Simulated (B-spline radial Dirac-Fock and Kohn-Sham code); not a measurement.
Binding energies of Am⁷⁹⁺ at several levels of theory

System: Am⁷⁹⁺, configuration [Ne] 3s2 3p4.

The density-functional columns are spherical, spin-unpolarised Dirac-Kohn-Sham results without Breit or QED terms: −ε is minus the orbital energy of the initial state and ΔSCF the difference of two total energies. The reference in the last column comes from ΔSCF Dirac-Fock with Breit, self-energy and vacuum polarisation, finite nucleus, configuration average. All numbers are from an atomic code on a B-spline grid, in eV; a selection of levels is shown. The Kohn-Sham columns are given as differences from the reference. For the 1s level of heavy atoms much of the gap between ΔSCF and the reference is the Breit and QED part, -820.8 eV here; for other levels the error of the functional can be larger.

| level | LDA −ε − DF | LDA ΔSCF − DF | Dirac-Fock |
| --- | --- | --- | --- |
| K | -56.1 | +824.9 | 132482.5 |
| L1 | -211.7 | +4.3 | 31006.4 |
| L2 | -125.1 | +145.1 | 30222.8 |
| M1 | -77.9 | +10.1 | 12341.5 |
| M2,3 | -61.3 | +26.3 | 11239.0 |

Values without a named source are computed, but for edge energies of neutral atoms, which are taken from tables.
